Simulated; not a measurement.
The numbers below are computed, except where a source is named.
Neutral oganesson, configuration [Rn] 5f14 6d9 7s2 7p6 7d1 (a chosen configuration; the ground configuration is not known). Code: a radial shooting solver on a logarithmic mesh with Libxc functionals. Model: scalar-relativistic Kohn-Sham, PBE, spin-polarised, spherical densities, finite nucleus; open shells are filled with parallel spins first (spin-orbit coupling, left out, can overturn this in heavy ions); Fermi nuclear charge, rms radius 6.14 fm (estimated from 0.836 A^(1/3) + 0.57 fm).

Normalised radial functions P(r) = r R(r), r in bohr:

r           7s up    7p up  7p down
0.00145    0.0964   0.0055   0.0055
0.002062   0.1022   0.0092   0.0092
0.002908   0.1009   0.0150   0.0150
0.004135   0.0881   0.0243   0.0242
0.00588    0.0582   0.0382   0.0381
0.008361   0.0080   0.0574   0.0573
0.01179   -0.0568   0.0796   0.0794
0.01677   -0.1195   0.0984   0.0982
0.02384   -0.1378   0.0968   0.0966
0.03363   -0.0683   0.0538   0.0537
0.04782    0.0860  -0.0385  -0.0384
0.068      0.1935  -0.1270  -0.1267
0.09669    0.0654  -0.0959  -0.0957
0.1364    -0.2094   0.0812   0.0810
0.1939    -0.1751   0.1788   0.1785
0.2758     0.2545  -0.0477  -0.0476
0.389      0.2483  -0.2536  -0.2531
0.5531    -0.3673   0.0341   0.0340
0.7865    -0.3726   0.3786   0.3778
1.118      0.4657   0.0850   0.0849
1.577      0.9251  -0.5136  -0.5125
2.243      0.6293  -0.7436  -0.7452
3.189      0.2058  -0.5121  -0.5121
4.499      0.0325  -0.2050  -0.2037
6.397      0.0019  -0.0440  -0.0431
9.096      0.0000  -0.0044  -0.0040
12.93      0.0000  -0.0001  -0.0001
18.24      0.0000  0.0000  0.0000
25.94      0.0000  0.0000  0.0000

7s up: eigenvalue -34.160 eV, 6 radial nodes at r = 0.00875, 0.0398, 0.105, 0.226, 0.453, 0.934 bohr, <r> = 1.75 bohr, 90 % of the charge inside 2.48 bohr. 7p up: eigenvalue -11.522 eV, 5 radial nodes at r = 0.0420, 0.119, 0.262, 0.539, 1.17 bohr, <r> = 2.50 bohr, 90 % of the charge inside 3.64 bohr. 7p down: eigenvalue -11.271 eV, 5 radial nodes at r = 0.0420, 0.119, 0.262, 0.539, 1.17 bohr, <r> = 2.50 bohr, 90 % of the charge inside 3.63 bohr.

The calculation behind this took 0.53 s of wall time on one thread (processor not recorded).
